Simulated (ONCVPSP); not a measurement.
**Pseudopotential generation for nitrogen: ONCV, PBE, scalar-relativistic.**

N, optimised norm-conserving Vanderbilt (ONCV), made with ONCVPSP 4.0.1 (PBE, scalar-relativistic). Core [He], reference 2s1.75 2p3.25. Waves: 2s: rc 1.10 bohr, ncon 5, nbas 9, qcut 6.4 1/bohr, 2 projectors, debl 2.4 Ha; 2p: rc 2.35 bohr, ncon 4, nbas 8, qcut 7 1/bohr, 2 projectors, debl 3 Ha; d scattering state at 0.1 Ha: rc 1.85 bohr, ncon 4, nbas 7, qcut 4.5 1/bohr, 3 projectors, debl 2 Ha. Local part: polynomial inside 1.05 bohr (lpopt 4, dvloc0 6 Ha). Core correction: polynomial model core, fcfact 0.35.

All-electron outer shells of the reference configuration (PBE, scalar-relativistic, ld1.x):

```
shell  level (eV)  outermost node (bohr)  outermost maximum (bohr)
   1s     -384.93                      –                      0.15
   2s      -18.70                   0.32                      1.02
   2p       -7.20                      –                      0.98
```

(1) Estimate the cutoffs (Ha) at which the residual kinetic energy of the hardest occupied pseudo-wave falls to 1 and 0.1 mHa per electron.

(2) Does the potential have ghost states?

(3) Which valence shell sets the plane-wave cutoff?

Answers

(1) 44 Ha and 163 Ha.

(2) No bound ghost flagged; GHOST(+) flagged for d at 295.6 eV.

(3) 2s: 44 Ha for 1 mHa per electron, against 14 Ha for 2p.

Its largest configuration-test error is +789 meV (2s2 2p1). 1 of 4 tests not solved or not reliable.

Timing: the ONCVPSP run behind this needed 2.8 s on one thread (processor not recorded).
